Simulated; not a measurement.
Trial structure: [tetraantimony]+, multiplicity 4.

```xyz
4

Sb     1.6361    -0.1757    -0.5089
Sb    -0.9608    -1.2650    -0.7192
Sb    -0.1018    -0.0983     1.7323
Sb    -0.5735     1.5390    -0.5042
```
Charge +1, spin multiplicity 4.

Question: Does this structure survive relaxation with PBE0/def2-TZVP with def2 ECPs, unrestricted as run, and what comes out?

Answer: After 9 energy evaluations the energy has fallen by 39.5 kcal/mol and it rearranges. Against the intended bonding: No longer counted as bonds: Sb2–Sb3 (2.85 → 4.27 Å). The end point (C2v): minimum.

Final geometry:
```xyz
4

Sb     1.4326    -0.4126    -0.3131
Sb    -0.9842    -1.2940    -1.5210
Sb     0.3175     0.4306     2.1610
Sb    -0.7659     1.2760    -0.3269
```

At this level the state lies 34.2 kcal/mol above the end found at multiplicity 2. At the end point <S²> = 3.77. Spin–orbit coupling is left out, which matters for heavy atoms. Bonds are judged by distance (1.2 times the sum of covalent radii, 1.32 for bridging hydrogen, 1.5 where pieces are held stiffly; atoms across a flat four-ring of two O, N, S or halogen bridges, and doubly bridged s-block atoms, are not joined).
